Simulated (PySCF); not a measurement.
## A survey of $^{19}$F NMR shifts

[PySCF: shielding tensors at PBE0/pcSseg-1 (GIAO); geometry from GFN2-xTB; one averaged value for each set of equivalent atoms; one conformer; gas phase; non-relativistic Hamiltonian]

Shieldings were converted by a linear fit to measured shifts: $^{19}$F (scatter 6.0 ppm rms, 7.0 ppm with the 5 outliers that the fit left out vs CFCl3, solution or neat liquid, with a term for F on sp3 carbon). A few per cent of atoms miss by over 2 rms, more outside the fitted compound classes.

(1) Give the $^{19}$F shifts of `O=C1CO[C@@H]1C(F)(F)F`, `O=C1OC[C@H]1C(F)(F)F`, `COC(=O)C(F)=C(F)F`, `CCN(CC)/P=C/C(F)(F)F`.

(2) Order these by $^{19}$F shift, lowest first.
A. O=C(O[SiH3])C(=O)OCC(F)(F)F
B. N#Cc1coc(F)c1
C. FC1=COC(Cl)=CC1
D. C=C(C=O)OC(F)(F)F
E. C#Cc1ncc(F)o1

Results:

(1) 
| compound | environment | δ (ppm) |
| --- | --- | --- |
| O=C1CO[C@@H]1C(F)(F)F | fluorine of a CF3 group (×3) | -75.1 |
| O=C1OC[C@H]1C(F)(F)F | fluorine of a CF3 group (×3) | -69.0 |
| [CH3:1][O:2][C:3](=[O:4])[C:5]([F:6])=[C:7]([F:8])[F:9] | F8: vinylic fluorine | -83.2 |
| [CH3:1][O:2][C:3](=[O:4])[C:5]([F:6])=[C:7]([F:8])[F:9] | F9: vinylic fluorine | -93.8 |
| [CH3:1][O:2][C:3](=[O:4])[C:5]([F:6])=[C:7]([F:8])[F:9] | F6: vinylic fluorine | -191.6 |
| CCN(CC)/P=C/C(F)(F)F | fluorine of a CF3 group (×3) | -57.8 |

(2) C (-152.0 ppm, vinylic fluorine), E (-123.8 ppm, aryl fluorine), B (-112.9 ppm, aryl fluorine), A (-74.0 ppm, fluorine of a CF3 group), D (-60.3 ppm, fluorine of an OCF3 group).

Cost: 9 timed runs behind this (PBE0/pcSseg-1 NMR shielding; inputs of 10 to 22 atoms) took 12 s to 2.4 min of wall time each (median 30 s), on one thread of various Arm Neoverse and Intel Xeon processors (where recorded). Some hosts were shared with other jobs, which can slow a run.
